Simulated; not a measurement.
Values are calculated unless marked as measured or tabulated.
Os15+, configuration [Kr] 4d10 4f13 5s2.

Level of theory: scalar-relativistic Kohn-Sham, r2SCAN, spin-polarised, spherical densities, finite nucleus; open shells are filled with parallel spins first (spin-orbit coupling, left out, can overturn this in heavy ions); meta-GGA in the generalised Kohn-Sham scheme; Fermi nuclear charge, rms radius 5.4126 fm (a radial shooting solver on a logarithmic mesh with Libxc functionals).

Energy parts (eV):
part                       energy
total                  -467378.64
kinetic                 518064.56
electron-nucleus      -1138919.53
Hartree                 162386.42
exchange-correlation     -8910.10

Orbitals (lengths in bohr, moments of r in powers of bohr; r(max) is where P^2 peaks; r(90%) holds 90 % of the orbital's charge):
[
 {"orbital": "1s down", "occ.": "1", "eigenvalue (eV)": "-74263.90", "<r^2>": "0.0004336", "<1/r>": "90.42", "r(90%)": "0.0323", "r(max)": "0.01103"},
 {"orbital": "1s up", "occ.": "1", "eigenvalue (eV)": "-74263.90", "<r^2>": "0.0004336", "<1/r>": "90.42", "r(90%)": "0.0323", "r(max)": "0.01103"},
 {"orbital": "2s up", "occ.": "1", "eigenvalue (eV)": "-13222.54", "<r^2>": "0.006640", "<1/r>": "21.19", "r(90%)": "0.116", "r(max)": "0.06337"},
 {"orbital": "2s down", "occ.": "1", "eigenvalue (eV)": "-13222.53", "<r^2>": "0.006640", "<1/r>": "21.19", "r(90%)": "0.116", "r(max)": "0.06337"},
 {"orbital": "2p up", "occ.": "3", "eigenvalue (eV)": "-11553.62", "<r^2>": "0.005532", "<1/r>": "19.06", "r(90%)": "0.110", "r(max)": "0.05219"},
 {"orbital": "2p down", "occ.": "3", "eigenvalue (eV)": "-11553.61", "<r^2>": "0.005532", "<1/r>": "19.06", "r(90%)": "0.110", "r(max)": "0.05219"},
 {"orbital": "3s up", "occ.": "1", "eigenvalue (eV)": "-3326.863", "<r^2>": "0.04288", "<1/r>": "7.865", "r(90%)": "0.284", "r(max)": "0.1786"},
 {"orbital": "3s down", "occ.": "1", "eigenvalue (eV)": "-3325.899", "<r^2>": "0.04286", "<1/r>": "7.866", "r(90%)": "0.284", "r(max)": "0.1785"},
 {"orbital": "3p up", "occ.": "3", "eigenvalue (eV)": "-2834.409", "<r^2>": "0.04379", "<1/r>": "7.223", "r(90%)": "0.291", "r(max)": "0.1772"},
 {"orbital": "3p down", "occ.": "3", "eigenvalue (eV)": "-2833.437", "<r^2>": "0.04377", "<1/r>": "7.225", "r(90%)": "0.291", "r(max)": "0.1772"},
 {"orbital": "3d up", "occ.": "5", "eigenvalue (eV)": "-2283.238", "<r^2>": "0.03634", "<1/r>": "6.806", "r(90%)": "0.273", "r(max)": "0.1445"},
 {"orbital": "3d down", "occ.": "5", "eigenvalue (eV)": "-2282.501", "<r^2>": "0.03632", "<1/r>": "6.808", "r(90%)": "0.273", "r(max)": "0.1445"},
 {"orbital": "4s up", "occ.": "1", "eigenvalue (eV)": "-949.4284", "<r^2>": "0.2085", "<1/r>": "3.356", "r(90%)": "0.616", "r(max)": "0.4042"},
 {"orbital": "4s down", "occ.": "1", "eigenvalue (eV)": "-947.8003", "<r^2>": "0.2086", "<1/r>": "3.355", "r(90%)": "0.616", "r(max)": "0.4042"},
 {"orbital": "4p up", "occ.": "3", "eigenvalue (eV)": "-786.3158", "<r^2>": "0.2360", "<1/r>": "3.053", "r(90%)": "0.660", "r(max)": "0.4239"},
 {"orbital": "4p down", "occ.": "3", "eigenvalue (eV)": "-784.7462", "<r^2>": "0.2361", "<1/r>": "3.051", "r(90%)": "0.661", "r(max)": "0.4239"},
 {"orbital": "4d up", "occ.": "5", "eigenvalue (eV)": "-582.5181", "<r^2>": "0.2671", "<1/r>": "2.741", "r(90%)": "0.716", "r(max)": "0.4325"},
 {"orbital": "4d down", "occ.": "5", "eigenvalue (eV)": "-580.9658", "<r^2>": "0.2674", "<1/r>": "2.740", "r(90%)": "0.717", "r(max)": "0.4326"},
 {"orbital": "5s up", "occ.": "1", "eigenvalue (eV)": "-365.9035", "<r^2>": "0.9087", "<1/r>": "1.509", "r(90%)": "1.27", "r(max)": "0.8648"},
 {"orbital": "5s down", "occ.": "1", "eigenvalue (eV)": "-365.1872", "<r^2>": "0.9113", "<1/r>": "1.506", "r(90%)": "1.27", "r(max)": "0.8658"},
 {"orbital": "4f up", "occ.": "7", "eigenvalue (eV)": "-354.7385", "<r^2>": "0.3149", "<1/r>": "2.355", "r(90%)": "0.815", "r(max)": "0.3994"},
 {"orbital": "4f down", "occ.": "6", "eigenvalue (eV)": "-353.1463", "<r^2>": "0.3162", "<1/r>": "2.352", "r(90%)": "0.817", "r(max)": "0.3997"},
 {"orbital": "5p up", "occ.": "0", "eigenvalue (eV)": "-314.4094", "<r^2>": "1.080", "<1/r>": "1.363", "r(90%)": "1.38", "r(max)": "0.9411"},
 {"orbital": "5p down", "occ.": "0", "eigenvalue (eV)": "-313.8367", "<r^2>": "1.083", "<1/r>": "1.360", "r(90%)": "1.39", "r(max)": "0.9423"},
 {"orbital": "6s up", "occ.": "0", "eigenvalue (eV)": "-195.5993", "<r^2>": "2.854", "<1/r>": "0.8503", "r(90%)": "2.21", "r(max)": "1.620"},
 {"orbital": "6s down", "occ.": "0", "eigenvalue (eV)": "-195.2418", "<r^2>": "2.861", "<1/r>": "0.8496", "r(90%)": "2.22", "r(max)": "1.622"}
]

The highest occupied level is 4f down at -353.15 eV. The spin density at the nucleus is 2.24 e/bohr^3 (1s 0.05, 2s -0.52, 3s -10.28, 4s 5.94, 5s 7.05). The density falls to 0.001 e/bohr^3 at r = 1.86 bohr. Spin moment in Bohr magnetons: 1. For comparison, the ionisation energy in NIST's Atomic Spectra Database is 367 eV (theoretical). In exact Kohn-Sham theory the highest level is minus the ionisation energy, but local and semilocal functionals leave it too shallow, through self-interaction and a potential that decays too fast; potentials with the right tail come closer. Summed over all electrons, <r^2> = 11.19 bohr^2, which gives a Langevin (diamagnetic) susceptibility term of -8.86 x 10^-6 cm^3/mol. The electron density at the nucleus is 1.789e+06 e/bohr^3 (large components only).

Cost: the run behind this took 0.21 s (wall time) on one thread (processor not recorded).
